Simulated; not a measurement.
A set of 12 reactions (group exchange), with CCSD(T)/CBS values in kJ/mol:

| reaction | ΔE |
| --- | --- |
| `CCCCCCCCCCCC` + `C=C` → `C=CCCCCCCCCCC` + `CC` | -11.0 |
| `CC(F)(F)CC(F)F` + `C1CCSC1` → `CC1CCSC1` + `FC(F)CC(F)F` | 18.8 |
| `ClB(Cl)[SiH2][GeH3]` + `CCN` → `CCB(Cl)Cl` + `N[SiH2][GeH3]` | -128.6 |
| `FC(Cl)C(F)(F)F` + `FCF` → `FC(F)C(F)C(F)(F)F` + HCl | -32.9 |
| `CCCCSC` + `CC#CC` → `CC#CCCCC` + `CSC` | 2.8 |
| `[SiH3][SiH2]Br` + `CCC[TeH]` → `[SiH3][SiH2][TeH]` + `CCCBr` | 41.0 |
| `C[SiH2][GaH][Cl]` + `[SH][GeH3]` → `C[SiH2][GeH2][SH]` + `[Cl][GaH2]` | -2.2 |
| `N[B]([SiH3])[SbH2]` + `CF` → `NB([SiH3])CF` + `[SbH3]` | 9.9 |
| `C=[CH][GeH2][CH2]F` + `CC(C)(C)Cl` → `F[CH2][GeH2][Cl]` + `C=CC(C)(C)C` | -95.7 |
| `[SiH3]C1=NCO1` + `CC1(F)BO1` → `CC1([SiH3])BO1` + `FC1=NCO1` | 2.3 |
| `[SiH3]NPS` + `CC(N)O` → `OPS` + `CC(N)N[SiH3]` | -0.9 |
| `FC1C[SiH2]1` + `[AlH3]` → `[AlH2][CH]1C[SiH2]1` + H–F | -141.5 |

Gas-phase electronic energies from the program, PBE0-D4/def2-TZVP geometries. CBS: MP2 limit from def2 TZ/QZ plus the TZ coupled-cluster correction, frozen cores. This one scheme is used for every species. DFT in def2-TZVPP. B3LYP here is the variant with VWN-RPA as its local correlation; programs differ in this. def2 core potentials past Kr. For Br, Ga, Ge, Sb, Te outer-core shells are correlated without core-valence functions, which leaves a few kJ/mol of doubt a bond. Scalar relativity is left out up to krypton. Each species was taken in one conformer, which may not be the lowest.

Q: Give the mean, mean absolute and largest difference (level minus CCSD(T)/CBS, kJ/mol) for: PBE-D4, ωB97M-V, PBE, r2SCAN, PBE0, B3LYP, MP2/def2-TZVPP, CCSD/def2-TZVPP, HF/def2-QZVPP, MP2/def2-QZVPP, SCS-MP2/def2-QZVPP, HF/CBS(def2), MP2/CBS(def2), CCSD/CBS(def2). (Estimate.)

A: Computed: 
```
             level  mean  mean absolute  largest
            PBE-D4   1.0            5.9     17.0
           ωB97M-V  -1.1            4.4     16.5
               PBE   1.8            6.8     19.7
            r2SCAN  -0.9            4.6     13.5
              PBE0  -0.2            5.3     14.4
             B3LYP   1.9            6.2     30.7
    MP2/def2-TZVPP  -3.1            3.9    -11.5
   CCSD/def2-TZVPP  -1.0            2.9      9.9
     HF/def2-QZVPP   0.2            8.0     39.7
    MP2/def2-QZVPP  -2.7            4.4    -14.5
SCS-MP2/def2-QZVPP  -0.9            2.4     -6.3
      HF/CBS(def2)   0.1            8.0     39.7
     MP2/CBS(def2)  -2.3            4.7    -16.6
    CCSD/CBS(def2)  -0.2            1.5      4.8
```

The largest T1 diagnostic in the set is 0.015, for `CC1([SiH3])BO1` (customary mark 0.02).

CCSD(T)/CBS is a level of theory with its own doubt, and the functionals carry their triple-zeta basis error, so these figures describe this set and don't rank the functionals.

Wall-clock times of runs on species here (2 to 38 atoms): PBE-D4/def2-TZVPP single point (48 runs), 0.2 to 14 s each on 2 to 11 threads, plus one NVIDIA H100 GPU for 9 of the runs; wB97M-V/def2-TZVPP single point (48 runs), 0.55 to 21 s each on 2 to 11 threads, plus one NVIDIA H100 GPU for 9 of the runs; PBE0-D4/def2-TZVP relaxation (48 runs), 0.65 s to 2.1 min each on 2 to 11 threads, plus one NVIDIA H100 GPU for 9 of the runs; PBE0-D4/def2-TZVP vibrational analysis (33 runs), 1.2 s to 4.2 min each on 2 to 4 threads, plus one NVIDIA H100 GPU for 3 of the runs. They ran on various AMD EPYC, Arm Neoverse and Intel Xeon processors (where recorded). Some hosts and some GPUs were shared, so the times are rough. The program was a development build.
